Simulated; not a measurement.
Cost and difference from CCSD(T) for [NH3]+ (multiplicity 2, 49 basis functions): one start relaxed (with any descent from a saddle) and its vibrations computed at each level with the program in def2-TZVP; correlated levels with the program's default frozen cores. Costs are ratios of processor time on one shared machine, given to one figure, and levels within a factor of 2 count as equal; they include the program's searches for a lower electronic state, finite-difference vibrations and, for the cheapest levels, a share of start-up time. The cheapest run took about 4 core-seconds; the ratios of the correlated levels grow steeply with the size of the molecule.

End geometry at CCSD(T) (unrestricted):

```xyz
4

N      0.0000     0.0000     0.0000
H     -0.5128     0.0004     0.8882
H     -0.5128     0.0004    -0.8882
H      1.0255    -0.0008     0.0000
```
Charge +1, spin multiplicity 2.

| level | relative cost | geometry steps | largest bond-length difference (Å) | mean absolute wavenumber difference, modes matched by rank (cm⁻¹) |
|---|---|---|---|---|
| HF | 1 | 6 | 0.015 | 133 |
| MP2 | 1 | 6 | 0.003 | 30 |
| CAM-B3LYP | 2 | 6 | 0.000 | 12 |
| CCSD(T) | 10 | 6 | zero by definition | zero by definition |

CCSD(T) costs about 10 times the cheapest level here. Below it, the mean wavenumber difference runs from 12 cm⁻¹ (CAM-B3LYP) to 133 cm⁻¹ (HF).

CCSD(T) is a level with limits of its own, so these are differences from it and not errors.
